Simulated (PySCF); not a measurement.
Metal series M(amd)2, each in one or more spin states. All species are isolated molecules in the gas phase. One relaxed conformer stands for each flexible species; it need not be the lowest. Multiplicities are imposed; where one is given, others were not computed.

B3LYP has the VWN-RPA correlation part, as in Gaussian. 

A: M = Co, multiplicity 4
B: M = Co, multiplicity 2 ([Co(formamidinato)2] (doublet; the order of the spin states depends on the level))
C: M = Mn, multiplicity 6
D: M = Mn, multiplicity 2
E: M = Fe, multiplicity 5
F: M = Mn, multiplicity 4

Question: Put the candidates in order of spin population on the central atom (Mulliken), lowest first, for B3LYP-D3(BJ)/def2-TZVP // PBE-D3(BJ)/def2-SVP (PySCF).

Answer: B (0.99), D (1.08), A (2.71), F (3.09), E (3.75), C (4.86)
